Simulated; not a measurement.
Basis sets compared for the cluster Hf₂C₂. The state is a singlet with charge 0. Geometry B3LYP-D4/def2-TZVP. The program on 4 threads of Arm Neoverse N1 on a shared host; times are rough, and most runs start from earlier orbitals.

```xyz
4

Hf   -0.446   -1.376   -0.436
Hf    0.850    0.687    1.044
C     0.604    0.277   -0.915
C    -1.007    0.412    0.307
```

In the def2 sets Hf takes a core potential; there is no spin–orbit coupling. The order of the spin states hangs on the level: the triplet lies 0.35 eV below the singlet at PBE0-D4/def2-TZVP, but 0.19 eV above it at PBE-D4/def2-TZVP. The triplet is doubtful at PBE0-D4/def2-TZVP (⟨S²⟩ 2.37, where a pure state has 2.00). The structure comes from a short search, and lower isomers may exist.

```tsv
level	functions	energy (Eh)	HOMO (eV)	LUMO (eV)	wall time
PBE-D4/def2-SVP	92	-171.9031	-3.96	-2.49	1.9 s
PBE-D4/def2-TZVP (with forces)	142	-172.0039	-3.96	-2.54	2.9 s
r2SCAN-D4/def2-TZVP	142	-172.0246	-3.99	-2.46	5.5 s
PBE0-D4/def2-SVP	92	-171.7998	-4.54	-2.03	2 s
PBE0-D4/def2-TZVP	142	-171.9047	-4.52	-2.07	2.7 s
```

Question: Estimate the rows for PBE-D4/def2-TZVPD, r2SCAN-D4/def2-TZVPD, PBE0-D4/def2-TZVPD.

Answer: 
```json
{"level": "PBE-D4/def2-TZVPD", "functions": "160", "energy (Eh)": "-172.0045", "HOMO (eV)": "-3.98", "LUMO (eV)": "-2.57", "wall time": "3.1 s"}
{"level": "r2SCAN-D4/def2-TZVPD", "functions": "160", "energy (Eh)": "-172.0251", "HOMO (eV)": "-4.01", "LUMO (eV)": "-2.48", "wall time": "6.5 s"}
{"level": "PBE0-D4/def2-TZVPD", "functions": "160", "energy (Eh)": "-171.9053", "HOMO (eV)": "-4.54", "LUMO (eV)": "-2.11", "wall time": "3.1 s"}
```
